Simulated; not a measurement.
Program: an electronic-structure code.

input.yaml

```yaml
crystal:
  periodic: [false, false, false]
  atoms:
    - { symbol: W, position_ang: [-0.237724, -0.526887, 0.093474] }
    - { symbol: H, position_ang: [0.178827, -0.573781, 1.696877] }
    - { symbol: Cl, position_ang: [0.884157, -2.516676, 0.61329] }
    - { symbol: Cl, position_ang: [-0.856609, 1.701268, 0.68609] }
    - { symbol: Cl, position_ang: [-2.335696, -1.010894, 0.925943] }
    - { symbol: Cl, position_ang: [-0.821118, -1.594392, -1.900432] }
    - { symbol: O, position_ang: [1.22395, 0.315885, -0.514631] }
    - { symbol: H, position_ang: [1.679542, 1.150951, -0.6495] }
    - { symbol: F, position_ang: [1.867119, 2.93248, -0.488259] }
    - { symbol: H, position_ang: [1.103353, 3.162547, -0.053052] }
basis:
  gaussian: { orbitals: def2-SVP }
hamiltonian:
  xc: hf
neb:
  order_check: false
  images: 5
  f_tol: 0.05
  max_iterations: 8
  initial_path: linear
  final_atoms:
    - { symbol: H, position_ang: [0.48524162, 1.08871239, 3.56898479] }
    - { symbol: F, position_ang: [0.81547063, 1.6706491, 0.15944168] }
    - { symbol: H, position_ang: [1.16577234, 0.08373627, -3.12096847] }
    - { symbol: O, position_ang: [0.69177255, 0.34135196, -2.34146074] }
    - { symbol: Cl, position_ang: [-0.31739505, -2.53079822, -1.8541275] }
    - { symbol: Cl, position_ang: [-1.8110244, -0.12855945, 0.36576747] }
    - { symbol: Cl, position_ang: [0.0586709, 3.11769776, 0.21317604] }
    - { symbol: Cl, position_ang: [1.68691498, -1.34895833, 0.72293939] }
    - { symbol: H, position_ang: [-0.2412722, 1.24706224, 3.4979321] }
    - { symbol: W, position_ang: [0.15164963, -0.50039273, -0.80188474] }
```

Launched with:

```bash
$ dft run input.yaml --threads 4 --pin off --max-ram 5120MiB --backend cpu --events-out ev --progress --plain --runs-dir out
```

**Question.** What does the program answer?

**Answer.** The input was rejected before any iteration.

```
Error: 8 input errors — fix all and re-run
  1. invalid value for `neb.final_atoms`: atom 0 is H but atom 0 of crystal.atoms is W — the final endpoint must list the same atoms in the same order
  2. invalid value for `neb.final_atoms`: atom 1 is F but atom 1 of crystal.atoms is H — the final endpoint must list the same atoms in the same order
  3. invalid value for `neb.final_atoms`: atom 2 is H but atom 2 of crystal.atoms is Cl — the final endpoint must list the same atoms in the same order
  4. invalid value for `neb.final_atoms`: atom 3 is O but atom 3 of crystal.atoms is Cl — the final endpoint must list the same atoms in the same order
  5. invalid value for `neb.final_atoms`: atom 6 is Cl but atom 6 of crystal.atoms is O — the final endpoint must list the same atoms in the same order
  6. invalid value for `neb.final_atoms`: atom 7 is Cl but atom 7 of crystal.atoms is H — the final endpoint must list the same atoms in the same order
  7. invalid value for `neb.final_atoms`: atom 8 is H but atom 8 of crystal.atoms is F — the final endpoint must list the same atoms in the same order
  8. invalid value for `neb.final_atoms`: atom 9 is W but atom 9 of crystal.atoms is H — the final endpoint must list the same atoms in the same order
```

The run behind this (10 atoms in its input) lasted 0.02 s of wall time on 4 threads of Arm Neoverse V2. The host was shared with other jobs. The program was a development build.
